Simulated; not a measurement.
Mulliken charges of CH5FOSiTe (`C[Si](O)(F)[TeH]`) from B3LYP/def2-TZVPP (PBE0-D4/def2-TZVP geometry).

| atom | x (Å) | y (Å) | z (Å) | charge (e) |
| --- | --- | --- | --- | --- |
| C1 | -1.079 | 0.916 | 0.348 | -0.374 |
| Si2 | 0.109 | -0.351 | -0.265 | 0.673 |
| O3 | 0.212 | -0.186 | -1.886 | -0.383 |
| F4 | -0.440 | -1.801 | 0.123 | -0.312 |
| Te5 | 2.420 | -0.210 | 0.683 | -0.115 |
| H6 | -0.714 | 1.919 | 0.120 | 0.112 |
| H7 | -1.203 | 0.832 | 1.430 | 0.109 |
| H8 | -2.052 | 0.779 | -0.130 | 0.112 |
| H9 | 0.842 | -0.739 | -2.352 | 0.193 |
| H10 | 1.989 | -1.210 | 1.932 | -0.015 |

By hand: the dipole of these point charges (1 e Å = 4.8032 D).

Σ q r = (-0.054, 0.347, -0.031) e Å, of length 0.353 e Å = 1.70 D.

How does the dipole of the full density compare? (Best estimate.)

Computed: (0.011, 0.133, -0.070) e Å, 0.72 D; the point charges give 2.36 times that, at 26° from its direction.

Point charges leave out the atoms' own dipoles, such as those of lone pairs, and Mulliken's split depends on the basis, so the two needn't agree.

B3LYP here is the variant with VWN-RPA as its local correlation; programs differ in this.

Wall times of runs on this molecule (10 atoms): PBE0-D4/def2-TZVPP single point, 2.5 s; PBE0-D4/def2-TZVP relaxation, 35 s. They ran on 4 threads of AMD EPYC 9R14. The hosts were shared, and the program was a development build.
